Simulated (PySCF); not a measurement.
**Structure from NMR data**

The spectra below were simulated for a compound C₅H₁₃NOSi₂.

1H NMR (600 MHz, computed): δ 7.18 (m, 1H), 5.95 (m, 1H), 4.92 (br s, 1H), 4.66 (q, 2H), 4.26 (d, 3H), 3.13 (d, 2H), 0.34 (t, 3H).

13C{1H} NMR (computed): δ 177.9, 160.0, 124.2, 49.6, -4.2.

- geometry from GFN2-xTB
- PBE0/pcSseg-1 with gauge-including orbitals
- program: PySCF
- no solvent, one averaged value for each set of equivalent atoms, one computed conformer, no relativistic terms

Referencing at the same level of theory: TMS for 1H and 13C.

Q: Choose the structure that fits.
A. C[SiH2]NC(=O)[C@@H]1CC[SiH2]1
B. C=NC1(OC[SiH3])C[SiH2]C1
C. C#CC[Si](C)(C)O[SiH2]N
D. N[SiH2][Si@@H]1O[C@@H]2CC[C@H]1C2
E. C[SiH2]NC(=O)C/C=C\[SiH3]

A: E. 

Rings plus π bonds: 2 (no ring in the answer). 5 carbon signals for 5 carbons: no two carbons are equivalent. Carbon types of the structure: 1 × C, 2 × CH, 1 × CH2, 1 × CH3, leaving 6 H on heteroatoms. δC 177.9: amide carbonyl carbon; it is a carbonyl in resonance with an O or N lone pair, the region of acids, esters and amides. δC 160.0, 124.2: alkene CH; as expected for a trigonal carbon in a double bond. δC 49.6: sp3 CH2 α to a carbonyl; the adjacent C=O deshields it moderately. δH 7.18, 5.95: hydrogen on an alkene CH; attached to an sp2 carbon and in the plane of the double bond. δH 3.13: hydrogen on an sp3 CH2 α to a carbonyl; α to C=O.

The others: C[SiH2]NC(=O)[C@@H]1CC[SiH2]1 would give 10 signals for carbon-bound and other non-exchanging H, not 6; C#CC[Si](C)(C)O[SiH2]N would give 4 carbon signals, not 5; N[SiH2][Si@@H]1O[C@@H]2CC[C@H]1C2 would give 11 signals for carbon-bound and other non-exchanging H, not 6; C=NC1(OC[SiH3])C[SiH2]C1 would give 4 carbon signals, not 5.

The OH or NH signal is concentration- and solvent-dependent in practice; the value given is the gas-phase one. Shifts are as computed. Against solution values, carbons near 30 ppm lie about +3 ppm off and those near 130 ppm about +5 ppm. Of 1309 compounds with measured shifts, 239 miss one by over three times the rms of a fit or turn the order of signals round; such compounds aren't used in these exercises. The C=O carbon of an acid or of an amide with N–H lies up to 10 ppm further downfield in solution, through hydrogen bonding that the calculation lacks. Multiplicities follow the n + 1 count of equivalent neighbours, as no J values were calculated; m marks all less simple cases, F and P coupling included.

Cost: 5 timed runs behind this (PBE0/pcSseg-1 NMR shielding; inputs of 22 atoms) took 36 s to 2 min of wall time each (median 88 s), on one thread of Arm Neoverse N1 or Arm Neoverse V1 (where recorded). Some hosts were shared with other jobs.
